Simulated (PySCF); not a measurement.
Input for PySCF:
```python
from pyscf import gto, scf, dft

mol = gto.M(
    atom='''
C    -1.76589659   -0.11200047   -0.02743657
O    -0.53735807   -0.74233537   -0.16976307
C     0.66761693    0.10054869    0.02363803
O     1.68793855   -0.54610880   -0.12263381
O     0.45977678    1.27447752    0.29095665
H    -1.60536946    0.94715191    0.21412266
H    -2.34484808   -0.58188131    0.78119396
H    -2.34296257   -0.18482680   -0.96100357
''',
    basis='3-21g',
    charge=-1,
    verbose=4,
)

mf = dft.RKS(mol)
mf.xc = 'mn15'
mf.kernel()
```

Problem. What does this run give for the HOMO-LUMO gap, nuclear repulsion energy, number of basis functions, total energy, HOMO energy, Mulliken (on the basis functions themselves) charges in atom order?

Solution. 
| Quantity | Value |
|---|---|
| HOMO-LUMO gap | 10.52 eV |
| nuclear repulsion energy | 173.6498 Eh |
| number of basis functions | 51 |
| total energy | -301.3626 Eh |
| HOMO energy | -0.96 eV |
| Mulliken (on the basis functions themselves) charges in atom order | C1 -0.24, O2 -0.54, C3 0.65, O4 -0.61, O5 -0.61, H6 0.16, H7 0.09, H8 0.09 |

The LUMO of this anion lies above zero, so it is unbound, and 3-21G has no diffuse functions. The gap is therefore set largely by the basis, and the HOMO energy also depends strongly on it.
